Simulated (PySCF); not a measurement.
PySCF was given this input:
```python
from pyscf import gto, scf, cc

mol = gto.Mole()
mol.atom = '''
    C     0.00052334    0.46021569    0.46078947
    F    -0.00116407   -0.45465534   -0.50735425
    H    -0.95081668    0.65452567    0.91257266
    H     0.95815328    0.67607827    0.88887881
'''
mol.basis = 'cc-pvdz'
mol.spin = 1
mol.verbose = 4
mol.build()

mf = scf.UHF(mol)
mf.kernel()

mycc = cc.CCSD(mf)
mycc.kernel()
et = mycc.ccsd_t()
print('E(CCSD(T)) = %.10f' % (mycc.e_tot + et))
```

What is the computed SCF-reference <S^2> (CCSD(T)/cc-pVDZ run with PySCF)?

0.761

Estimate the MP2 correlation energy that CCSD(T)/cc-pVDZ returns for this input.

-0.3084 Eh

Estimate the SCF-reference Mulliken (on the basis functions themselves) charges in atom order that CCSD(T)/cc-pVDZ returns for this input.

C1 0.18, F2 -0.28, H3 0.05, H4 0.05

Estimate the number of basis functions that CCSD(T)/cc-pVDZ returns for this input.

38

Give the total energy at the level CCSD(T)/cc-pVDZ.

-138.746403 Ha

These values belong to the state on which the SCF converged, which isn't shown to be the lowest.
